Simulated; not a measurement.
Reactions of `BB(C)CCl`.

Program: an electronic-structure code. Geometries: PBE0-D4/def2-TZVP. ΔE: electronic, gas phase. CCSD(T)/CBS adds triple-zeta CCSD(T) − MP2 to the extrapolated MP2 energy (def2 sets, frozen cores). Functionals use def2-TZVPP. Elements past krypton have def2 core potentials. For Ge, I outer-core shells are correlated without core-valence functions, which leaves a few kJ/mol of doubt a bond. Scalar relativity is left out up to krypton. One conformer a species, not always the lowest. Close contacts that the SMILES don't draw, and that count in the energies: I···B 2.66 Å in `BB(C)I`; Cl···Al 2.55 Å in `C[O][AlH][CH2]Cl`.

```tsv
reaction	PBE0-D4 (kcal/mol)	CCSD/CBS(def2) (kcal/mol)	CCSD(T)/CBS(def2) (kcal/mol)
`BB(C)CCl` + `F[CH2][GeH3]` → `F[CH]([GeH3])CCl` + `BBC`	8.2	7.7	7.7
`BB(C)CCl` + `CCI` → `BB(C)I` + `CCCCl`	-23.8	-21.4	-22.4
`BB(C)CCl` + `C[O][AlH][Cl]` → `BB(C)Cl` + `C[O][AlH][CH2]Cl`	18.5	20.1	19.2
`BB(C)CCl` + HI → `ClCI` + `BBC`	16.4	15.4	15.1
```

Largest T1 diagnostic: 0.012, for `BB(C)I`.

Wall-clock times of runs on species here: PBE0-D4/def2-TZVP vibrational analysis (10 runs), 3.6 s to 3.3 min each. They ran on 2 to 4 threads of various Arm Neoverse and Intel Xeon processors (where recorded). Some shared hosts; development build.
